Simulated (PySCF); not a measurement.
A GIAO shielding run with PySCF 2.14.0 with density-fitted response routines (density fitting, non-relativistic, gas phase) on `C=C(C)[C@@H]1C[SiH2][C@@H]1CF`, C7H13FSi:

```
$ OMP_NUM_THREADS=1 python probes_run.py task.json out

{"job": {"kind": "nmr", "xc": "PBE0", "basis": "pcSseg-1"}, "charge": 0, "multiplicity": 1}
C     -2.146539    -0.742268     0.920940
C     -1.399322    -0.087801     0.043094
C     -1.759661    -0.055447    -1.411105
C     -0.160983     0.635466     0.504843
C      0.528209     1.637028    -0.446848
Si     2.250485     1.100525     0.192580
C      1.063407    -0.273427     0.821756
C      1.105139    -1.538308    -0.011819
F      2.294804    -2.201800     0.199696
H     -3.027533    -1.287962     0.628134
H     -1.905219    -0.759808     1.970681
H     -0.954141    -0.454020    -2.025995
H     -2.653791    -0.646424    -1.591866
H     -1.953658     0.968592    -1.728579
H     -0.412075     1.161706     1.430235
H      0.376318     1.382819    -1.492988
H      0.199424     2.664988    -0.312567
H      2.809139     1.926264     1.261354
H      3.252790     0.716797    -0.795894
H      1.112893    -0.565255     1.871696
H      1.064896    -1.323922    -1.084151
H      0.305005    -2.238358     0.254385
```

Hardware: 1 thread of an Intel Xeon, shared host. The job also computes population analyses, field gradients, ring-centre shieldings.

Problem. How large is the calculation?

Solution. 78 electrons, 225 basis functions and 1185 auxiliary functions.

Problem. How long does it take, and how much memory does it need?

Solution. 2.1 min of wall time, with 13 SCF cycles and 5 response iterations; peak memory 1.1 GiB. Times on a shared host scatter by some tens of per cent.
